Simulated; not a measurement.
Computed with an electronic-structure code on PBE0-D4/def2-TZVP structures; ΔE is electronic, products minus reactants. CBS: MP2 limit from def2 TZ/QZ plus the TZ coupled-cluster correction, frozen cores. Functionals use def2-TZVPP. B3LYP here is the variant with VWN-RPA as its local correlation; programs differ in this. Elements past krypton have def2 core potentials. For Zr outer-core shells are correlated without core-valence functions, which leaves a few kJ/mol of doubt a bond. Each species was taken in one conformer, which may not be the lowest.

Consider the redistribution: `[OH][Zr]([OH])([F])[F]` + `[SiH3]SCS` → `[OH][Zr]([OH])([F])[SH]` + `FCS[SiH3]`.

`[OH][Zr]([OH])([F])[F]`:

Z-matrix (Å, degrees):
```
Zr
O 1 1.910
F 1 1.913 2 109.1
O 1 1.910 2 111.6 3 120.6
F 1 1.913 2 109.1 3 -118.8
H 2 0.952 1 171.6 3 -120.5
H 4 0.952 1 171.5 2 -0.1
```

`[SiH3]SCS`:

Cartesian coordinates in Å:
```
Si 0.073 1.442 0.823
S 1.246 0.324 -0.573
C 0.420 -1.289 -0.469
S -1.372 -1.291 -0.661
H -0.182 0.616 2.031
H 0.929 2.607 1.160
H -1.212 1.928 0.267
H 0.890 -1.917 -1.226
H 0.604 -1.738 0.508
H -1.395 -0.683 -1.858
```

`[OH][Zr]([OH])([F])[SH]`:

```xyz
8

O    -1.770   -0.408    0.779
Zr   -0.241   -0.019   -0.286
O     1.210   -1.234   -0.051
F    -0.708   -0.024   -2.139
S     0.486    2.234    0.406
H    -2.464   -0.757    1.331
H     1.836   -1.901    0.216
H     1.652    2.109   -0.256
```

`FCS[SiH3]`:

Z-matrix (Å, degrees):
```
C
S 1 1.802
F 1 1.373 2 112.7
H 1 1.092 2 106.5 3 118.9
H 1 1.092 2 110.6 3 -121.1
Si 2 2.139 1 99.5 3 71.8
H 6 1.483 2 112.5 1 -73.7
H 6 1.487 2 108.8 1 47.4
H 6 1.483 2 105.6 1 166.5
```

(1) Is it downhill or uphill in electronic energy at CCSD(T)/CBS, and by how much? (Estimate.)

(2) What do these levels give: PBE-D4, PBE0-D4, B3LYP-D4, ωB97X-V, ωB97M-V, PBE0, B3LYP, SCS-MP2/def2-TZVPP, CCSD/def2-TZVPP, MP2/def2-QZVPP, HF/CBS(def2), MP2/CBS(def2)? (Best estimate.)

Largest T1 diagnostic among the species: 0.017.

Answers

(1) Computed: Uphill: ΔE = +118.7 kJ/mol.

(2) Computed: PBE-D4 113.1, PBE0-D4 112.6, B3LYP-D4 114.7, ωB97X-V 117.5, ωB97M-V 117.1, PBE0 109.8, B3LYP 108.9, SCS-MP2/def2-TZVPP 119.3, CCSD/def2-TZVPP 113.1, MP2/def2-QZVPP 125.3, HF/CBS(def2) 105.2, MP2/CBS(def2) 127.4 kJ/mol.

In def2-TZVPP, CCSD(T) changes the Hartree–Fock value by +8.8 kJ/mol (the triples alone add −0.3 kJ/mol) and MP2 changes it by +17.6 kJ/mol. The D4 term adds +5.7 kJ/mol with B3LYP and +2.8 kJ/mol with PBE0; it sums over pairs of atoms, weighted by their polarisabilities, and B3LYP, whose exchange is more repulsive, gets the larger term.

Wall times of runs on species here (7 to 10 atoms): PBE-D4/def2-TZVPP single point (4 runs), 2 to 4.4 s each on 2 to 4 threads; B3LYP-D4/def2-TZVPP single point (4 runs), 2.9 to 8.5 s each on 2 to 4 threads; B97M-V/def2-TZVPP single point (3 runs), 8 to 16 s each on 2 to 4 threads; wB97M-V/def2-TZVPP single point (4 runs), 9 to 21 s each on 2 to 4 threads; PBE0-D4/def2-TZVP relaxation (4 runs), 25 to 45 s each on 2 to 4 threads, plus one NVIDIA H100 GPU for one of the runs; PBE0-D4/def2-TZVP vibrational analysis (3 runs), 71 s to 3.5 min each on 2 to 4 threads. They ran on AMD EPYC 7R13 or Arm Neoverse V1. The hosts and some GPUs were shared, so the times are rough. The program was a development build.
